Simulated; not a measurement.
Input (B3LYP-D3(BJ)/def2-TZVP):

Input:
```yaml
crystal:
  periodic: [false, false, false]
  atoms:
    - {symbol: N, position_ang: [-1.15342776, 0.17641254, 0.31911168]}
    - {symbol: C, position_ang: [-0.00741617, -0.01030929, 0.01581852]}
    - {symbol: O, position_ang: [1.10222277, -0.19145437, -0.27767521]}
basis:
  gaussian:
    orbitals: def2-TZVP
hamiltonian:
  xc: b3lyp
  dispersion: d3bj
magnetization: {spin_polarized: true, initial_magnetization: 1}
relax: {f_tol: 0.002, max_steps: 150}
```

Output:

```
Functional definition: B3LYP
integrals: 0.01 GiB planned
486 factors; their error is unknown
mean field: 0.24 GiB planned
mean field evaluation 1: about -4570.7841 eV, gradient 2.8e1 eV
mean field evaluation 2: about -4569.2091 eV, gradient 3.4e1 eV
mean field evaluation 4: about -4573.4635 eV, gradient 3.0e0 eV
mean field evaluation 8: about -4573.4992 eV, gradient 3.5e-2 eV
mean field evaluation 16: about -4573.5126 eV, gradient 4.5e-5 eV
mean field evaluation 32: about -4573.5126 eV, gradient 2.4e-8 eV
mean field -4573.51262830 eV, -168.0734890517 hartree, gradient 5.4e-6 eV, S^2 0.761805; 1 other end points of the search recorded, 0 dependent functions left out
the calculation of the forces begins
reference -4573.51278975 eV, -168.0734949852 hartree; 11, 10 occupied and 82, 83 virtual orbitals, 486 factors
relax step   1: F+E_penalty+E_count = -4573.56554272 eV  Δ(F+E_penalty+E_count) = +0.000e0 eV  max|allowed force component| = 1.784e0 eV/Å  Δτ_max = 0.0000 Å  (186 SCF iters, accepted)
these checks for a lower state are left out or cut short: starts, cluster_reference, orbital_swaps, neighbouring_geometries, increment
integrals: 0.01 GiB planned
486 factors; their error is unknown
mean field: 0.24 GiB planned
mean field evaluation 64: about -4573.5419 eV, gradient 5.7e-6 eV
mean field -4573.54187172 eV, -168.0745637277 hartree, gradient 5.7e-6 eV, S^2 0.762430; 0 other end points of the search recorded, 0 dependent functions left out
the calculation of the forces begins
reference -4573.54203436 eV, -168.0745697044 hartree; 11, 10 occupied and 82, 83 virtual orbitals, 486 factors
relax step   2: F+E_penalty+E_count = -4573.59467304 eV  Δ(F+E_penalty+E_count) = -2.913e-2 eV  max|allowed force component| = 2.843e-1 eV/Å  Δτ_max = 0.0160 Å  (149 SCF iters, accepted)
these checks for a lower state are left out or cut short: starts, cluster_reference, orbital_swaps, neighbouring_geometries, increment
integrals: 0.01 GiB planned
486 factors; their error is unknown
mean field: 0.24 GiB planned
mean field evaluation 96: about -4573.5425 eV, gradient 5.6e-6 eV
mean field -4573.54248491 eV, -168.0745862619 hartree, gradient 5.6e-6 eV, S^2 0.762425; 0 other end points of the search recorded, 0 dependent functions left out
the calculation of the forces begins
reference -4573.54264769 eV, -168.0745922442 hartree; 11, 10 occupied and 82, 83 virtual orbitals, 486 factors
relax step   3: F+E_penalty+E_count = -4573.59526996 eV  Δ(F+E_penalty+E_count) = -5.969e-4 eV  max|allowed force component| = 6.661e-2 eV/Å  Δτ_max = 0.0025 Å  (151 SCF iters, accepted)
these checks for a lower state are left out or cut short: starts, cluster_reference, orbital_swaps, neighbouring_geometries, increment
integrals: 0.01 GiB planned
486 factors; their error is unknown
mean field: 0.24 GiB planned
mean field evaluation 128: about -4573.5425 eV, gradient 5.4e-6 eV
mean field -4573.54250489 eV, -168.0745869963 hartree, gradient 5.5e-6 eV, S^2 0.762390; 0 other end points of the search recorded, 0 dependent functions left out
the calculation of the forces begins
reference -4573.54266769 eV, -168.0745929789 hartree; 11, 10 occupied and 82, 83 virtual orbitals, 486 factors
relax step   4: F+E_penalty+E_count = -4573.59528895 eV  Δ(F+E_penalty+E_count) = -1.899e-5 eV  max|allowed force component| = 1.562e-2 eV/Å  Δτ_max = 0.0003 Å  (155 SCF iters, accepted)
these checks for a lower state are left out or cut short: starts, cluster_reference, orbital_swaps, neighbouring_geometries, increment
integrals: 0.01 GiB planned
486 factors; their error is unknown
mean field: 0.24 GiB planned
mean field evaluation 160: about -4573.5425 eV, gradient 1.4e-5 eV
mean field -4573.54250548 eV, -168.0745870179 hartree, gradient 5.7e-6 eV, S^2 0.762374; 0 other end points of the search recorded, 0 dependent functions left out
the calculation of the forces begins
reference -4573.54266827 eV, -168.0745930002 hartree; 11, 10 occupied and 82, 83 virtual orbitals, 486 factors
relax step   5: F+E_penalty+E_count = -4573.59529014 eV  Δ(F+E_penalty+E_count) = -1.182e-6 eV  max|allowed force component| = 3.381e-3 eV/Å  Δτ_max = 0.0001 Å  (126 SCF iters, accepted)
these checks for a lower state are left out or cut short: starts, cluster_reference, orbital_swaps, neighbouring_geometries, increment
integrals: 0.01 GiB planned
486 factors; their error is unknown
mean field: 0.24 GiB planned
mean field evaluation 192: about -4573.5425 eV, gradient 4.6e-7 eV
mean field -4573.54250589 eV, -168.0745870330 hartree, gradient 8.6e-6 eV, S^2 0.762376; 0 other end points of the search recorded, 0 dependent functions left out
the calculation of the forces begins
reference -4573.54266868 eV, -168.0745930154 hartree; 11, 10 occupied and 82, 83 virtual orbitals, 486 factors
relax step   6: F+E_penalty+E_count = -4573.59529027 eV  Δ(F+E_penalty+E_count) = -1.328e-7 eV  max|allowed force component| = 6.099e-5 eV/Å  Δτ_max = 0.0000 Å  (136 SCF iters, accepted)
integrals: 0.01 GiB planned
486 factors; their error is unknown
mean field: 0.24 GiB planned
mean field evaluation 224: about -4573.5410 eV, gradient 5.2e-1 eV
mean field evaluation 256: about -4573.5425 eV, gradient 7.8e-2 eV
mean field -4573.54250613 eV, -168.0745870420 hartree, gradient 1.1e-10 eV, S^2 0.762376; 4 other end points of the search recorded, 0 dependent functions left out
the calculation of the forces begins
reference -4573.54266874 eV, -168.0745930176 hartree; 11, 10 occupied and 82, 83 virtual orbitals, 486 factors
Total energy: -4573.59545312 eV, -168.0765328077 hartree
Atom 0 at    -1.171392     0.179400     0.323836 Å, force     0.000059    -0.000006    -0.000018 eV/Å
Atom 1 at    -0.004816    -0.010851     0.015189 Å, force    -0.000019    -0.000004     0.000010 eV/Å
Atom 2 at     1.117586    -0.193900    -0.281770 Å, force    -0.000041     0.000010     0.000008 eV/Å
Dipole moment:     0.145282    -0.023693    -0.038438 e Å
```
